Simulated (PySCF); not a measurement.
**A survey of ²⁹Si NMR shifts**

PySCF 2.14.0 with density-fitted response routines calculation with GFN2-xTB structure and NMR shieldings at PBE0/pcSseg-1/GIAO; no solvent model, one conformer, non-relativistic Hamiltonian, one averaged value for each set of equivalent atoms.

Shieldings were converted by a linear fit to measured shifts: ²⁹Si (scatter 8.9 ppm rms, 25.8 ppm with the 6 outliers that the fit left out vs TMS, solution or neat liquid). A few per cent of atoms miss by over 2 rms, more outside the fitted compound classes.

Give the ²⁹Si shifts of `O=C1C=C(F)[SiH2]1`, `CC[Si@H]([SiH3])[SiH2]P`, `CSc1cnnn1[SiH3]`, `C[Si](C)(C)n1cnc([SiH3])n1`, `C[Si](C)(C)n1nncc1[SiH3]`, `C=C[SiH2][Si@](C)(P)C(Cl)Cl`, `C[SiH2]P([SiH3])[SiH2]C`.

Results:


```json
{"compound": "O=C1C=C(F)[SiH2]1", "environment": "silicon bonded to 2 C, 2 H, in a 4-membered ring", "δ (ppm)": "-32.4"}
{"compound": "[CH3:1][CH2:2][Si@H:3]([SiH3:4])[SiH2:5][PH2:6]", "environment": "Si3: silicon bonded to C, 2 Si, H", "δ (ppm)": "-63.7"}
{"compound": "[CH3:1][CH2:2][Si@H:3]([SiH3:4])[SiH2:5][PH2:6]", "environment": "Si5: silicon bonded to P, Si, 2 H", "δ (ppm)": "-83.1"}
{"compound": "[CH3:1][CH2:2][Si@H:3]([SiH3:4])[SiH2:5][PH2:6]", "environment": "Si4: silicon bonded to Si, 3 H", "δ (ppm)": "-103.7"}
{"compound": "CSc1cnnn1[SiH3]", "environment": "silicon bonded to N, 3 H", "δ (ppm)": "-51.1"}
{"compound": "[CH3:1][Si:2]([CH3:3])([CH3:4])[n:5]1[cH:6][n:7][c:8]([SiH3:9])[n:10]1", "environment": "Si2: silicon bonded to 3 C, N", "δ (ppm)": "2.8"}
{"compound": "[CH3:1][Si:2]([CH3:3])([CH3:4])[n:5]1[cH:6][n:7][c:8]([SiH3:9])[n:10]1", "environment": "Si9: silicon bonded to C, 3 H", "δ (ppm)": "-75.1"}
{"compound": "[CH3:1][Si:2]([CH3:3])([CH3:4])[n:5]1[n:6][n:7][cH:8][c:9]1[SiH3:10]", "environment": "Si2: silicon bonded to 3 C, N", "δ (ppm)": "6.6"}
{"compound": "[CH3:1][Si:2]([CH3:3])([CH3:4])[n:5]1[n:6][n:7][cH:8][c:9]1[SiH3:10]", "environment": "Si10: silicon bonded to C, 3 H", "δ (ppm)": "-78.6"}
{"compound": "[CH2:1]=[CH:2][SiH2:3][Si@:4]([CH3:5])([PH2:6])[CH:7]([Cl:8])[Cl:9]", "environment": "Si4: silicon bonded to 2 C, P, Si", "δ (ppm)": "-5.8"}
{"compound": "[CH2:1]=[CH:2][SiH2:3][Si@:4]([CH3:5])([PH2:6])[CH:7]([Cl:8])[Cl:9]", "environment": "Si3: silicon bonded to C, Si, 2 H", "δ (ppm)": "-64.5"}
{"compound": "[CH3:1][SiH2:2][P:3]([SiH3:4])[SiH2:5][CH3:6]", "environment": "Si2/5: silicon bonded to C, P, 2 H (×2)", "δ (ppm)": "-44.0"}
{"compound": "[CH3:1][SiH2:2][P:3]([SiH3:4])[SiH2:5][CH3:6]", "environment": "Si4: silicon bonded to P, 3 H", "δ (ppm)": "-74.8"}
```

Timing: 7 timed runs behind this (PBE0/pcSseg-1 NMR shielding; inputs of 9 to 23 atoms) took 28 s to 2.9 min of wall time each (median 59 s), on one thread of various Arm Neoverse and Intel Xeon processors (where recorded). Some hosts were shared with other jobs.
